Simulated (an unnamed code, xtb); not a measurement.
Species: WBr (charge 0, sextet). SMILES: [Br][W]

Atoms: W1, Br2. Bonds: W1-Br2.

Optimised bond lengths (Å) and angles (degrees) at several levels: GFN1-xTB with xtb; HF/def2-TZVP with the unnamed code; SVWN5/def2-TZVP with the unnamed code; r2SCAN/def2-TZVP with the unnamed code; B3LYP-D3(BJ)/def2-TZVP with the unnamed code; PBE0/def2-TZVP with the unnamed code; MP2/def2-TZVP with the unnamed code.

| coordinate | GFN1-xTB | HF/def2-TZVP | SVWN5/def2-TZVP | r2SCAN/def2-TZVP | B3LYP-D3(BJ)/def2-TZVP | PBE0/def2-TZVP | MP2/def2-TZVP |
|---|---|---|---|---|---|---|---|
| W1-Br2 | 2.532 | 2.507 | 2.384 | 2.430 | 2.446 | 2.424 | 2.445 |
